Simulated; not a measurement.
A CCSD(T) single point on C$_{2}$H$_{7}$GaOSi, SMILES `C[C](=O)[GaH][SiH3]`.

```yaml
crystal:
  periodic: [false, false, false]
  atoms:
    - {symbol: C, position_ang: [-0.551654, -0.226143, 2.329647]}
    - {symbol: C, position_ang: [-0.174768, -0.763445, 0.991919]}
    - {symbol: O, position_ang: [0.636557, -1.663713, 0.849528]}
    - {symbol: Ga, position_ang: [-0.629668, -0.439896, -0.922293]}
    - {symbol: Si, position_ang: [0.874879, 0.928568, -2.206954]}
    - {symbol: H, position_ang: [-0.014670, -0.740671, 3.129539]}
    - {symbol: H, position_ang: [-0.336893, 0.846617, 2.356978]}
    - {symbol: H, position_ang: [-1.631968, -0.332338, 2.467135]}
    - {symbol: H, position_ang: [-1.745298, -1.365705, -1.522791]}
    - {symbol: H, position_ang: [2.064438, 1.330885, -1.408353]}
    - {symbol: H, position_ang: [1.345592, 0.252042, -3.446520]}
    - {symbol: H, position_ang: [0.163454, 2.173800, -2.617825]}
basis:
  gaussian: {orbitals: def2-TZVPP}
correlation: {method: ccsd_t}
output: {orbitals: {seedname: orbitals}}
```

```sh
$ dft run in.yaml --threads 4 --pin off --events-out ev --progress --plain --max-ram 10444MiB
```

The program prints (abridged):

```
Functional definition: HF
1682 factors; integrals over basis functions are off by at most 1.0e-3 eV
mean field evaluation 1: about -64402.0590 eV, gradient 4.0e1 eV
mean field evaluation 2: about -64402.2723 eV, gradient 4.0e1 eV
mean field evaluation 4: about -64406.4393 eV, gradient 5.8e0 eV
mean field evaluation 8: about -64406.5737 eV, gradient 4.8e-1 eV
mean field evaluation 16: about -64406.5755 eV, gradient 1.6e-6 eV
mean field -64406.57552086 eV, -2366.8979940467 hartree, gradient 1.6e-6 eV, S^2 0.000000; 0 other end points of the search recorded, 0 dependent functions left out
17 core orbitals not correlated: weight in the atoms' cores, before any rotation towards them, 1.000 or more for the frozen orbitals, at most 0.000 for the correlated occupied ones
reference -64406.57552086 eV, -2366.8979940467 hartree; 19, 19 occupied and 245, 245 virtual orbitals, 1682 factors
second order -24.93194266 eV of doubles, -0.00000000 eV of singles
cycle   1  -24.99818826 eV  change   -6.6e-2 eV  update   1.5e-1
cycle   2  -25.84171409 eV  change   -8.4e-1 eV  update   5.0e-2
cycle   3  -26.05404223 eV  change   -2.1e-1 eV  update   3.0e-2
cycle   4  -26.04234076 eV  change    1.2e-2 eV  update   9.5e-3
cycle   5  -26.03475482 eV  change    7.6e-3 eV  update   6.1e-3
cycle   6  -26.03761469 eV  change   -2.9e-3 eV  update   2.6e-3
cycle   7  -26.03723653 eV  change    3.8e-4 eV  update   1.3e-3
cycle   8  -26.03702885 eV  change    2.1e-4 eV  update   5.2e-4
cycle   9  -26.03732255 eV  change   -2.9e-4 eV  update   2.0e-4
cycle  10  -26.03735615 eV  change   -3.4e-5 eV  update   6.8e-5
cycle  11  -26.03729433 eV  change    6.2e-5 eV  update   3.0e-5
cycle  12  -26.03732348 eV  change   -2.9e-5 eV  update   1.5e-5
perturbative correction -1.11228334 eV, -0.0408756589 hartree
Total energy: -64433.72512768 eV, -2367.8957236947 hartree
```

Run time 6.4 min (4 threads of an Arm Neoverse V2 on a shared host); peak host memory 8 GiB.

The correlation energy is -27.150 eV, 4.1 % of it from (T); the T1 diagnostic reads 0.0172.
